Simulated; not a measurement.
The gradient vanishes at this geometry of C3H9SiTe.

```xyz
14

C     -0.2710     1.7193    -0.4538
Si     0.1201     0.0826     0.3968
C      1.5124    -0.8157    -0.5131
C     -1.4258    -0.9954     0.4614
Te     0.9970     0.4967     2.7336
H     -0.6364     1.5374    -1.4776
H     -1.0488     2.2748     0.0892
H      0.6220     2.3569    -0.5117
H      2.4257    -0.2064    -0.5572
H      1.7566    -1.7730    -0.0323
H      1.1898    -1.0240    -1.5464
H     -1.7958    -1.1897    -0.5585
H     -1.2142    -1.9595     0.9440
H     -2.2314    -0.5039     1.0254
```
Charge 0, spin multiplicity 2.

### Question
A frequency calculation with PBE/def2-TZVP with def2 ECPs, unrestricted follows. What does it show?

### Answer
Minimum. Harmonic wavenumbers (cm⁻¹): 97, 126, 146, 158, 165, 173 (the lowest ones). At this point <S²> = 0.75. Spin–orbit coupling is left out, which matters for heavy atoms.
